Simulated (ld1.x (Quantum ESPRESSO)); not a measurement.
## potassium TM semilocal: all-electron and pseudo phase curves

ld1.x (Quantum ESPRESSO) 7.5 input, shortened:

```
&input
   title='K', zed=19., rel=1, dft='PBESOL', iswitch=3,
   config='[Ar] 3d0 4s0 4p1'
 /
 &inputp
   pseudotype=1, tm=.true., lloc=1,
   nlcc=.false.
 /
3
3S  1  0   2.00   0.00  1.55  1.55  0.0
3D  3  2   0.00   0.00  4.20  4.20  0.0
3P  2  1   6.00   0.00  1.40  1.40  0.0
 &test
   configts(1)='3s2 3p6 3d0 4s0 4p1'
 /
```

Occupied shells without a wave of their own: 4p. They enter only through the test configuration that unscreens the potential.

The phase is arctan(r·u′/u) with u = r·R(r), unwrapped; energies in Ry, scanned from -5 to 5 Ry. A pole is an energy at which the radial function vanishes at the test radius. The pseudo phase is shifted by a multiple of π to meet the all-electron one at the reference energy, and phase errors are pseudo minus all-electron; the curves can meet again beyond the range given. Levels narrower than the energy grid can be missing from the lists of poles.

```json
{"channel": "s", "radius (bohr)": "4.54", "reference energy (Ry)": "-2.70", "poles, all-electron": "0.32, 2.91", "poles, pseudo": "0.29, 2.75", "unbroken range about the reference energy with phases within 0.05 rad": "below -0.3", "phase error 1 Ry above the reference energy (rad)": "-0.000"}
{"channel": "p", "radius (bohr)": "4.54", "reference energy (Ry)": "-1.49", "poles, all-electron": "0.75, 3.41", "poles, pseudo": "0.75, 3.38", "unbroken range about the reference energy with phases within 0.05 rad": "below 1.8", "phase error 1 Ry above the reference energy (rad)": "-0.000"}
{"channel": "d", "radius (bohr)": "4.54", "reference energy (Ry)": "-0.03", "poles, all-electron": "0.18, 1.60, 4.16", "poles, pseudo": "0.20, 2.28", "unbroken range about the reference energy with phases within 0.05 rad": "below 0.1", "phase error 1 Ry above the reference energy (rad)": "+1.296"}
```

Phases in the p channel:

```json
{"E (Ry)": "-5.00", "all-electron": "1.470", "pseudo": "1.470"}
{"E (Ry)": "-4.74", "all-electron": "1.467", "pseudo": "1.467"}
{"E (Ry)": "-4.48", "all-electron": "1.464", "pseudo": "1.464"}
{"E (Ry)": "-4.22", "all-electron": "1.460", "pseudo": "1.460"}
{"E (Ry)": "-3.96", "all-electron": "1.457", "pseudo": "1.457"}
{"E (Ry)": "-3.70", "all-electron": "1.452", "pseudo": "1.452"}
{"E (Ry)": "-3.44", "all-electron": "1.448", "pseudo": "1.448"}
{"E (Ry)": "-3.18", "all-electron": "1.442", "pseudo": "1.442"}
{"E (Ry)": "-2.92", "all-electron": "1.436", "pseudo": "1.436"}
{"E (Ry)": "-2.66", "all-electron": "1.429", "pseudo": "1.429"}
{"E (Ry)": "-2.40", "all-electron": "1.421", "pseudo": "1.421"}
{"E (Ry)": "-2.14", "all-electron": "1.411", "pseudo": "1.411"}
{"E (Ry)": "-1.88", "all-electron": "1.398", "pseudo": "1.398"}
{"E (Ry)": "-1.62", "all-electron": "1.376", "pseudo": "1.376"}
{"E (Ry)": "-1.36", "all-electron": "1.377", "pseudo": "1.377"}
{"E (Ry)": "-1.10", "all-electron": "1.344", "pseudo": "1.344"}
{"E (Ry)": "-0.84", "all-electron": "1.302", "pseudo": "1.302"}
{"E (Ry)": "-0.58", "all-electron": "1.232", "pseudo": "1.232"}
{"E (Ry)": "-0.32", "all-electron": "1.078", "pseudo": "1.078"}
{"E (Ry)": "-0.06", "all-electron": "0.491", "pseudo": "0.488"}
{"E (Ry)": "0.20", "all-electron": "-1.013", "pseudo": "-1.016"}
{"E (Ry)": "0.46", "all-electron": "-1.421", "pseudo": "-1.422"}
{"E (Ry)": "0.72", "all-electron": "-1.559", "pseudo": "-1.560"}
{"E (Ry)": "0.98", "all-electron": "-1.645", "pseudo": "-1.647"}
{"E (Ry)": "1.24", "all-electron": "-1.731", "pseudo": "-1.734"}
{"E (Ry)": "1.50", "all-electron": "-1.868", "pseudo": "-1.875"}
{"E (Ry)": "1.76", "all-electron": "-2.286", "pseudo": "-2.319"}
{"E (Ry)": "2.02", "all-electron": "-3.859", "pseudo": "-3.908"}
{"E (Ry)": "2.28", "all-electron": "-4.410", "pseudo": "-4.421"}
{"E (Ry)": "2.54", "all-electron": "-4.556", "pseudo": "-4.561"}
{"E (Ry)": "2.80", "all-electron": "-4.626", "pseudo": "-4.629"}
{"E (Ry)": "3.06", "all-electron": "-4.670", "pseudo": "-4.673"}
{"E (Ry)": "3.32", "all-electron": "-4.703", "pseudo": "-4.706"}
{"E (Ry)": "3.58", "all-electron": "-4.731", "pseudo": "-4.734"}
{"E (Ry)": "3.84", "all-electron": "-4.760", "pseudo": "-4.764"}
{"E (Ry)": "4.10", "all-electron": "-4.792", "pseudo": "-4.798"}
{"E (Ry)": "4.36", "all-electron": "-4.835", "pseudo": "-4.845"}
{"E (Ry)": "4.62", "all-electron": "-4.907", "pseudo": "-4.928"}
{"E (Ry)": "4.88", "all-electron": "-5.079", "pseudo": "-5.149"}
```

The run behind this took 2.1 s of wall time on one thread (processor not recorded).
